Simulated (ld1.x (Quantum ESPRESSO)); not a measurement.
**Which change was made? (At, ultrasoft)**

astatine, ultrasoft, made with ld1.x (Quantum ESPRESSO) 7.5 (PBE, scalar-relativistic). Core [Xe] 4f14 5d10, reference 6s2 6p3.5 (charge +1.5). Waves: 6s (bound): rcut 1.30, rcutus 1.75 bohr; 6s channel at 2.2 Ry: rcut 1.30, rcutus 1.75 bohr; 6p (bound): rcut 1.60, rcutus 2.10 bohr; 6p channel at 0.35 Ry: rcut 1.60, rcutus 2.10 bohr; 6d channel at 0.35 Ry: rcut 2.15, rcutus 2.25 bohr. Local part: all-electron potential smoothed inside 1.80 bohr (lloc = -1). Core correction: Bessel-smoothed model core inside 1.45 bohr. Augmentation charge: built from norm-conserving waves at rcut, not smoothed further.

Cutoffs, loose and tight: the cutoffs (Ry, on a coarse ladder) from which the occupation-weighted sum of valence levels, in a spherical-Bessel basis at the reference potential, stays within 10 and 1 mRy of its value at 400 Ry. They do not see the model core or the augmentation charge, which bear on the density cutoff. Test errors are all-electron minus pseudo excitation energies from the reference, over the configurations 6s2 6p5; 6s2 6p4; 6s2 6p3; 6s2 6p1; 6s1 6p5; 6s2 6p2; 6s2 6p4.5; variants that change the core or the reference have their own tests.

The base gives: outcome: generated; cutoff, loose: 15 Ry; cutoff, tight: 30 Ry; bound ghosts: none; largest test error (meV): -238.

After one change the result is: outcome: generated; cutoff, loose: 8 Ry; cutoff, tight: 18 Ry; bound ghosts: none; largest test error (meV): -213. Which change was it?
A. all radii but the core radius scaled by about 1.39 (s 2.44, p 2.92, d 3.12 bohr, rcut 1.80/2.22/2.98); local potential all-electron potential smoothed inside 2.50 bohr (lloc = -1)
B. all radii but the core radius scaled by about 1.13 (s 1.98, p 2.38, d 2.56 bohr, rcut 1.48/1.82/2.44); local potential all-electron potential smoothed inside 2.04 bohr (lloc = -1)
C. all radii but the core radius scaled by about 0.86 (s 1.50, p 1.80, d 1.92 bohr, rcut 1.12/1.38/1.84); local potential all-electron potential smoothed inside 1.54 bohr (lloc = -1)

B. The others give: all radii but the core radius scaled by about 1.39 (s 2.44, p 2.92, d 3.12 bohr, rcut 1.80/2.22/2.98); local potential all-electron potential smoothed inside 2.50 bohr (lloc = -1) → outcome: generated, overlap not positive; bound ghosts: not determined (overlap not positive); largest test error (meV): test run stopped at test 1 of 7 (negative rho) | all radii but the core radius scaled by about 0.86 (s 1.50, p 1.80, d 1.92 bohr, rcut 1.12/1.38/1.84); local potential all-electron potential smoothed inside 1.54 bohr (lloc = -1) → outcome: failed: chargeps: negative rho. A file whose overlap is not positive is unfit for use, and its test errors describe a broken file.

Time and hardware: 4 timed runs behind this (1 unconverged or failed) lasted 0.58 to 1.9 s of wall time each, on one thread (processor not recorded).
